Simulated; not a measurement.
Problem. Md67+, 34 electrons, occupied as [Ar] 3d10 4s2 4p4 (the NIST ground configuration). All-electron calculation, scalar-relativistic Kohn-Sham, LB94 model potential, spin-polarised, spherical densities, finite nucleus; open shells are filled with parallel spins first (spin-orbit coupling, left out, can overturn this in heavy ions); Fermi nuclear charge, rms radius 5.89 fm (estimated from 0.836 A^(1/3) + 0.57 fm). Program: a radial shooting solver on a logarithmic mesh with Libxc functionals. Some entries of the table are withheld. Estimate them.

orbital,occ.,eigenvalue (eV),<1/r> (bohr^-1)
1s up,1,-150994.1,146.9
1s down,1,-150993.8,146.9
2s up,1,-32788.76,34.76
2s down,1,-32786.50,34.75
2p up,3,-27098.49,27.36
2p down,3,-27095.53,27.36
3s up,1,-11528.43,12.85
3s down,1,-11526.80,12.85
3p up,3,(1),10.83
3p down,3,(2),10.83
3d up,5,(3),9.930
3d down,5,(4),9.928
4s up,1,(5),6.239
4s down,1,(6),6.256
4p up,3,-5035.297,5.477
4p down,1,-5030.481,5.492

Solution. 
(1) 3p up eigenvalue (eV): -9962.839
(2) 3p down eigenvalue (eV): -9961.750
(3) 3d up eigenvalue (eV): -8841.735
(4) 3d down eigenvalue (eV): -8840.741
(5) 4s up eigenvalue (eV): -5616.393
(6) 4s down eigenvalue (eV): -5613.254

The calculation behind this needed 0.18 s of wall time on one thread (processor not recorded).
